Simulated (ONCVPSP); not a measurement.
**Cutoff test, uranium, ONCV**

U (Z = 92), optimised norm-conserving Vanderbilt (ONCV), made with ONCVPSP 4.0.1 (PBEsol, scalar-relativistic). Core [Xe] 4f14 5d10, reference 5f2.5 6s2 6p6 6d1.5 7s2. Waves: 6s+7s: rc 2.75 bohr, ncon 4, nbas 8, qcut 4.1 1/bohr, 2 projectors; 6p: rc 1.75 bohr, ncon 4, nbas 8, qcut 4 1/bohr, 1 projector; 6d: rc 3.40 bohr, ncon 3, nbas 8, qcut 5.4 1/bohr, 1 projector; 5f: rc 1.90 bohr, ncon 4, nbas 8, qcut 10.8 1/bohr, 2 projectors, debl 3.5 Ha. Local part: polynomial inside 1.40 bohr (lpopt 5, dvloc0 0 Ha). Core correction: Teter function, fcfact 5, rcfact 1.35.

Question: For each optimised wave give the share of its norm inside rc, the residual kinetic energy above qcut (Ha) and the cutoffs (Ha) for errors of 10, 1, 0.1 and 0.01 mHa per electron.

Answer:

```csv
wave,norm inside rc,residual KE,10 mHa,1 mHa,0.1 mHa,0.01 mHa
6s,0.989,7.0e-06,2.3,4.4,6.7,8.5
7s,0.164,4.0e-05,2.2,5.5,7.6,18.2
6p,0.507,1.4e-02,9.1,53.1,66.3,85.3
6d,0.659,4.9e-10,3.5,4.9,6.1,7.0
5f,0.799,1.0e-08,32.0,38.4,43.7,48.1
f projector 2,0.227,1.6e-07,35.3,42.2,47.8,52.0
```

The occupied waves need 53 Ha and 66 Ha for 1 and 0.1 mHa. Note: ghosts flagged at negative energy: s at -58.1 eV, p at -20.7 eV; no localised positive-energy state flagged. A true bound ghost makes a file unfit for plane-wave use. 1 of 4 tests not solved or not reliable.

Timing: the ONCVPSP run behind this took 8.4 s of wall time on one thread (processor not recorded).
